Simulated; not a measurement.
Task: Name a neutral molecule of C, F and H with size of the dipole moment (PBE/def2-TZVPP) between 1.55 and 1.85 D and HOMO energy (B3LYP/def2-TZVPP) between -7.10 and -6.80 eV (PBE0-D4/def2-TZVP geometry).

Result: `FC1=CCC(F)C1` (1.81 D, -6.93 eV); `CC(F)=C(F)F` (1.73 D, -6.94 eV). Other molecules can fit too; these were computed, each in one conformer that needn't be the lowest.

B3LYP here is the variant with VWN-RPA as its local correlation; programs differ in this.

Wall-clock times of runs on species here: PBE0-D4/def2-TZVP vibrational analysis (2 runs), 1.9 to 4 min each. They ran on 4 threads of Arm Neoverse V1 or Arm Neoverse V2. Shared hosts; development build.
